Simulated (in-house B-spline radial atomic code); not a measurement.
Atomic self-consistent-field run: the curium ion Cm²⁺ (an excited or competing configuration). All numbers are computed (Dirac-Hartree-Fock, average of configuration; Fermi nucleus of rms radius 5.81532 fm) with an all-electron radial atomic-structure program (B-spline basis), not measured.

Command:
```bash
python run_scf.py task.json out
```
Settings (nuclear radius in fm, mass in u):
```
Z                96
configuration    [Xe] 4f14 5d10 5f8 6s2 6p5 6d1
hamiltonian      dirac
method           hf
spin_polarised   False
nucleus          fermi
rms_radius       5.81532
atomic_mass      247.07035
speed_of_light   137.035999084
```

Output (hartree, bohr):
```
 radial grid: 80 intervals, B-splines of order 8, outer radius 60 bohr

 iter        energy (Eh)    residual
    1      -31299.133493    2.11e+00
    2      -31313.691081    5.90e-01
    3      -31322.141307    1.72e-01
    4      -31322.887066    4.88e-02
    5      -31322.977054    2.12e-02
    6      -31322.991139    8.42e-03
    7      -31322.992649    1.70e-03
    8      -31322.992846    7.91e-04
    9      -31322.992865    7.66e-05
   10      -31322.992865    4.62e-06
   11      -31322.992865    7.74e-08

 total energy                    -31322.99287
 kinetic                           39213.0595
 electron-nucleus                 -81598.6746
 electron-electron                 11062.6223

 first-order corrections (not in the total)
   Gaunt                            49.1360
   retardation                      -5.1551
   frequency dependence             -1.2369
   self-energy                      40.8685
   Uehling                         -10.9010
   Wichmann-Kroll                    0.6081
   recoil                            0.0387

 orbital      occ     eigenvalue          <r>       <r^2>       <1/r>       r_max    small
 1s1/2      2.000     -4748.6499    0.0128071 0.000231812     132.363    0.007512  1.41e-01
 2s1/2      2.000      -909.2190    0.0528818  0.00338774     33.8036     0.04544  3.35e-02
 2p1/2      2.000      -877.1434    0.0426061  0.00231584      33.746     0.03207  3.36e-02
 2p3/2      4.000      -702.7885    0.0533586  0.00347286     23.9329      0.0415  2.79e-02
 3s1/2      2.000      -236.3324     0.137842   0.0219175     12.2488      0.1285  1.16e-02
 3p1/2      2.000      -221.7224     0.129276   0.0196329     12.1487      0.1187  1.15e-02
 3p3/2      4.000      -180.7109     0.148484   0.0256678     9.55757      0.1372  9.87e-03
 3d3/2      4.000      -157.9399     0.127906   0.0192087     9.44057      0.1053  9.73e-03
 3d5/2      6.000      -149.8840     0.133515   0.0208035     8.94036      0.1102  9.32e-03
 4s1/2      2.000       -63.8645     0.298485    0.100687     5.24226      0.2855  4.25e-03
 4p1/2      2.000       -57.1440     0.296261   0.0999991      5.1318      0.2812  4.15e-03
 4p3/2      4.000       -46.0909     0.332429    0.125571     4.27019       0.316  3.55e-03
 4d3/2      4.000       -35.4356     0.327704    0.123715     4.08756      0.3035  3.33e-03
 4d5/2      6.000       -33.4201      0.33849    0.131754     3.91233      0.3135  3.17e-03
 5s1/2      2.000       -15.4425     0.618503    0.427423     2.32584      0.5885  1.38e-03
 5p1/2      2.000       -12.6665     0.641087    0.461436     2.21364      0.6033  1.28e-03
 5p3/2      4.000        -9.9409     0.717627    0.577993     1.89658       0.673  1.07e-03
 4f5/2      6.000       -19.3675     0.324411     0.12261      3.6488      0.2646  2.81e-03
 4f7/2      8.000       -18.8302     0.329638    0.126435     3.58318       0.269  2.75e-03
 5d3/2      4.000        -5.7705     0.794493    0.717087     1.67672      0.7196  8.68e-04
 5d5/2      6.000        -5.3534      0.82227    0.767931     1.60792      0.7431  8.16e-04
 5f5/2      3.429        -0.9735        1.205     1.76706      1.1006      0.9143  4.12e-04
 5f7/2      4.571        -0.9245      1.24079     1.88063     1.06984      0.9325  3.92e-04
 6s1/2      2.000        -2.8803      1.37559     2.11741    0.971326       1.253  3.31e-04
 6p1/2      1.667        -2.0169      1.51856     2.59399     0.87218       1.357  2.74e-04
 6p3/2      3.333        -1.5505      1.75467     3.46406     0.73458       1.552  2.03e-04
 6d3/2      0.400        -0.6570      2.64222     8.03382    0.478244       2.156  8.31e-05
 6d5/2      0.600        -0.6397      2.74551     8.64645    0.457007       2.258  7.55e-05
```

Time taken, with all properties: 1.9 s on 1 thread of Arm Neoverse V2, with other jobs on the host.

For the Dirac Hamiltonian the kinetic term is c α·p + (β - 1)c².
